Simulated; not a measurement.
Consider the formal exchange of groups at the Al–C bond: `C[CH2][AlH][CH3]` + `[SiH3]S` → `[CH3][AlH][SiH2]S` + `CC`.

Calculated with an electronic-structure code (gas phase, PBE0-D4/def2-TZVP geometries, no zero-point term in ΔE). CCSD(T)/CBS is the MP2 limit (def2-TZVPP, def2-QZVPP) plus CCSD(T) − MP2 in def2-TZVPP, frozen cores. This one scheme is used for every species. Functionals use def2-TZVPP. One conformer a species, not always the lowest.

| level | ΔE (kJ/mol) |
| --- | --- |
| PBE-D4 | -31.9 |
| CCSD/def2-TZVPP | -21.3 |
| SCS-MP2/def2-QZVPP | -15.6 |
| MP2/CBS(def2) | -15.3 |

Task: What does CCSD(T)/CBS give? (Best estimate.)

Result: Computed: -21.5 kJ/mol. The listed levels differ from it by -10.4, 0.2, 5.9, 6.2 kJ/mol.

Largest T1 diagnostic among the species: 0.011.

CCSD(T)/CBS has its own doubt, a few kJ/mol and more with outer-core shells, so smaller differences from it don't rank the levels.

Wall time of a run on species here: CCSD(T)/def2-QZVPP single point, 4.8 min. It ran on 2 threads (processor not recorded). Development build of the program.
